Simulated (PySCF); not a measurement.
# Checking a proposed structure

A compound C6H7ClOSi gives the data below (simulated from a calculation) and was assigned the structure `CC(=O)C1=CC=C(Cl)[SiH2]1`.

13C{1H} NMR (computed): δ 159.3 (C), 148.9 (C), 141.9 (CH), 140.1 (CH), 115.0 (CH), 107.9 (CH).

1H NMR (400 MHz, computed): δ 7.14 (s, 1H), 6.47 (m, 1H), 6.14 (d, 1H), 5.30 (d, 1H), 5.05 (s, 3H).

[PySCF: structure optimised with GFN2-xTB; NMR shieldings at PBE0/pcSseg-1/GIAO; equivalent nuclei averaged; no relativistic terms; in vacuum; one computed conformer]

Scale: TMS for 1H and 13C (reference shieldings calculated alike).

Question: Compare with the shifts computed for the proposed structure, pairing carbons in order of shift.

Answer: Structure with atom numbers: `[CH3:1][C:2](=[O:3])[C:4]1=[CH:5][CH:6]=[C:7]([Cl:8])[SiH2:9]1`. Hydrogens are named by the atom that carries them.

```csv
atom,computed for proposal,given list,difference
C2,200.3,159.3,+41.0
C7,168.4,148.9,+19.5
C5,158.5,141.9,+16.6
C6,149.3,140.1,+9.2
C4,148.2,115.0,+33.2
C1,26.8,107.9,-81.1
```

The rms difference is 41.0 ppm and the largest -81.1 ppm at C1 (methyl carbon α to a carbonyl). The carbon types in order of shift don't match either: C, C, CH, CH, C, CH3 for the proposal against C, C, CH, CH, CH, CH in the data. The proposal doesn't fit.

Question: Which isomer fits?

Answer: SMILES [SiH3]OC1=CC=C/C1=C\Cl.

- Carbon types of the structure: 2 × C, 4 × CH, leaving 3 H on heteroatoms.
- δC 159.3: alkene carbon bearing oxygen; an sp2 carbon further deshielded by the attached heteroatom.
- δC 148.9: fully substituted alkene carbon; as expected for a trigonal carbon in a double bond.
- δC 141.9, 140.1, 115.0: alkene CH; an sp2 carbon of a C=C bond.
- δC 107.9: β carbon of an enol-ether or enamine type C=C; the O or N lone pair pushes π density onto this β carbon and shields it.

Other isomers checked: C#CC(=O)/C(Cl)=C/[SiH2]C (rms 52.6 ppm).

The data come from this structure; uniqueness wasn't tested.

Carbons that carry Cl, above all several Cl atoms, come out too deshielded, partly because spin–orbit coupling is missing. Shifts are as computed. Against solution values, carbons near 30 ppm lie about +3 ppm off and those near 130 ppm about +5 ppm; carbons on Cl a further +6 ppm. Of 1309 compounds with measured shifts, 239 miss one by over three times the rms of a fit or turn the order of signals round; such compounds aren't used in these exercises. No couplings were computed; multiplicities are counted from neighbouring protons, with m where these are inequivalent, close in shift, in a saturated or five-membered ring or joined by F or P, and br s for small geminal =CH2 splittings.

Cost: 3 timed runs behind this (PBE0/pcSseg-1 NMR shielding; inputs of 16 atoms) took 36 to 65 s of wall time each, on one thread of various Arm Neoverse and Intel Xeon processors. The hosts were shared, so the times are rough.
